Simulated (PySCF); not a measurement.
**At⁶⁸⁺: ionisation energy**

At⁶⁸⁺ [Ne] 3s2 3p5 (2P) → At⁶⁹⁺ [Ne] 3s2 3p4 (3P), as a difference of total energies. All numbers are calculated (PySCF 2.14, the spin-free X2C one-electron Hamiltonian (Gaussian nucleus), in an even-tempered Gaussian basis (17 s from 21 bohr⁻², ratio 2.5; 13 p from 27 bohr⁻², ratio 2.5; 4 d from 110 bohr⁻², ratio 2.7; 4 f from 160 bohr⁻², ratio 2.7)). Correlated levels: outer shells: 1s2 frozen; virtual orbitals above 40 to 60 times the deepest correlated orbital energy dropped. The calculations carry no spin-orbit coupling.

| method | ionisation energy (eV) |
| --- | --- |
| UHF | 8384.3 |
| LDA | 8385.8 |
| PBE | 8387.2 |
| PBE0 | 8387.0 |
| r2SCAN | 8387.8 |
| PBEsol | 8386.0 |
| M06-L | 8386.2 |
| MP2 (outer shells) | 8385.6 |
| SCS-MP2 (outer shells) | 8385.5 |

Spin-orbit coupling is strong in these open shells (close to jj coupling). The scalar numbers leave it out and a first-order estimate fails, so it can dominate the gap to the real levels.

Breit and QED terms and the two-electron picture change are absent.

For comparison: 8180 ± 50 eV (theoretical estimate listed by NIST; NIST Atomic Spectra Database, ionization energies).
